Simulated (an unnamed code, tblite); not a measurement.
Species of one formula, Hg10Te9F2 (singlet), each relaxed with PBE-D4/def2-SVP in the unnamed code.

In the def2 sets Hg, Te take a core potential; there is no spin–orbit coupling. The xTB rows come from tblite. Correlated methods freeze 38 core orbitals; core or outer-core shells of Hg, Te are correlated, in sets that lack core-valence functions. Single mean-field runs in def2-SVP, def2-TZVP are fitted with def2-universal-jkfit.

Other spin states weren't relaxed.

A:

Cartesian coordinates in Å:
```
F -2.6403 -0.9118 -1.8968
F 0.4195 -0.4688 -2.8321
Hg -3.4263 -1.4752 0.6689
Hg -1.2856 -2.3833 -2.5517
Hg -0.1686 -0.0399 -0.0734
Hg -3.3213 1.4938 -0.6790
Hg 2.0107 -2.4284 -1.7803
Hg 1.2626 1.5115 -2.9483
Hg 2.9301 3.2860 -0.3605
Hg -0.4724 -0.6974 3.9582
Hg 2.4681 -1.4629 2.2190
Hg 0.2850 2.3847 2.4761
Te -5.5201 0.1979 0.2434
Te 0.5649 -4.1474 -3.3112
Te -0.9200 -2.5345 0.8994
Te -0.7986 2.5593 -0.8994
Te 3.0506 -0.4124 -0.2267
Te 3.1278 3.4215 -3.0721
Te -2.1190 1.3229 3.1875
Te 1.6436 -2.2645 4.6523
Te 2.9095 3.0489 2.3267
```

B:

```xyz
21

F     2.8570    0.1512   -2.7597
F     2.5131    1.4124    0.1767
Hg   -1.7889   -3.4410   -0.9030
Hg   -2.1912   -2.3468    2.6370
Hg    0.7998   -3.3234    1.2198
Hg    0.3600    0.1395    2.7497
Hg    3.1886    2.1060   -2.1225
Hg    0.6213   -0.3339   -1.6380
Hg    0.9897    3.3912    0.2200
Hg   -2.5910   -0.4686   -3.0384
Hg   -2.4283    0.9484    0.5759
Hg    3.1658    1.8783    3.1837
Te   -1.3712   -5.1270    1.2475
Te   -3.7560   -1.4783    0.4728
Te   -0.3848   -1.7903    4.6044
Te   -0.7770   -2.4661   -3.3221
Te    2.0910   -0.9478    0.6626
Te   -0.8826    2.6682    2.1204
Te    2.9259    4.6156   -1.3364
Te   -0.2804    2.3238   -2.5221
Te   -3.0609    2.0886   -2.2281
```

Question: Estimate which lies lowest at each level, and how far above it the others are (kJ/mol).

Answer: 
```csv
level,A,B
GFN1-xTB,302.9,0.0
GFN2-xTB,159.4,0.0
HF/def2-SVP,0.0,170.6
PBE-D4/def2-SVP,0.0,12.0
PBE-D4/def2-TZVP,0.0,14.7
r2SCAN-D4/def2-TZVP,0.0,61.1
r2SCANh-D4/def2-TZVP,0.0,70.9
PBE0-D4/def2-SVP,0.0,52.3
PBE0-D4/def2-TZVP,0.0,54.7
MP2/def2-SVP,0.0,65.7
```
Point groups (tolerance 0.1 Å): A not assigned, B not assigned.

Run times on AMD EPYC 7R13, plus one NVIDIA H100 GPU, for example: PBE0-D4/def2-SVP single point in the unnamed code (2 runs), 7 to 8 s each on one NVIDIA H100 GPU, with 4 threads; r2SCANh-D4/def2-TZVP single point in the unnamed code (2 runs), 12 to 13 s each on one NVIDIA H100 GPU, with 4 threads; PBE0-D4/def2-TZVP single point in the unnamed code (2 runs), 15 to 23 s each on one NVIDIA H100 GPU, with 4 threads. The hosts and some GPUs were shared with other jobs. The unnamed code was a development build.
